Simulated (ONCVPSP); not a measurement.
Before and after: ONCV potential for At

ONCVPSP 4.0.1 input, shortened (lines: element, Z, core and valence counts, functional; n l f; lmax; l rc ep ncon nbas qcut; lloc lpopt rc5 dvloc0; l nproj debl; icmod fcfact rcfact), PBE, scalar-relativistic:

```
  At 85.00   10    5        4      upf
    1    0    2.00
    2    0    2.00
    2    1    6.00
    3    0    2.00
    3    1    6.00
    3    2   10.00
    4    0    2.00
    4    1    6.00
    4    2   10.00
    4    3   14.00
    5    0    2.00
    5    1    6.00
    5    2   10.00
    6    0    1.50
    6    1    5.50
    2
    0    1.20    0.00    3    6   11.00
    1    1.40    0.00    5   10   12.50
    2    1.55    0.00    4    9   12.00
    4    5    1.05    0.00
    0    2    1.60
    1    2    3.70
    2    2    2.80
    3    4.75    1.20
```

All-electron outer shells of the reference configuration (PBE, scalar-relativistic, ld1.x):

```tsv
shell	level (eV)	outermost node (bohr)	outermost maximum (bohr)
4d	-489.55	0.18	0.37
4f	-195.36	–	0.33
5s	-187.38	0.43	0.74
5p	-117.67	0.46	0.82
5d	-40.40	0.49	0.97
6s	-19.85	0.93	1.70
6p	-6.98	1.07	2.16
```

Change: d: rc 1.92.

Cutoffs: the cutoffs (Ha) at which the residual kinetic energy of the hardest occupied pseudo-wave falls to 1 and 0.1 mHa per electron; they do not see the model core or the augmentation charge, which bear on the density cutoff. Errors are all-electron minus pseudo energies relative to the spin-unpolarised reference configuration.

What does the change do?

The potential gets neither clearly harder nor softer (53 Ha and 61 Ha → 53 Ha and 61 Ha); of the 4 tests that both files solve, the error grows in 0 and shrinks in 1 by more than 15 % and 0.3 meV (median size 8.1 → 6.7 meV); neither file shows a bound ghost.

```tsv
quantity	base	changed
cutoff, loose	53 Ha	53 Ha
cutoff, tight	61 Ha	61 Ha
loose cutoff by channel	s 46 Ha, p 53 Ha, d 33 Ha	s 46 Ha, p 53 Ha, d 35 Ha
bound ghosts	none	none
GHOST(+) flags under 300 eV	s at 264.4 eV	s at 264.4 eV
error for 5s2 5p6 5d10 6s2 6p5, meV [ΔE -6.39 eV]	+0.7	+0.7
error for 5s2 5p6 5d10 6s2 6p4, meV [ΔE 4.09 eV]	-3.8	-3.8
error for 5s2 5p6 5d10 6s2 6p3, meV [ΔE 22.79 eV]	-12	-13
error for 5s2 5p6 5d9 6s2 6p5, meV [ΔE 39.98 eV]	-30	+9.6
s: phases at 1.22 bohr within 0.05 rad from the reference energy up to (Ha; the scan ends near 5)	to the end of the scan	to the end of the scan
p: phases at 1.42 bohr within 0.05 rad from the reference energy up to (Ha; the scan ends near 5)	to the end of the scan	to the end of the scan
rms error of d²Exc/dni dnj with the model core, mHa	1.07	1.06
```

Run times: two timed runs behind this needed 4.9 s of wall time each, on one thread (processor not recorded).
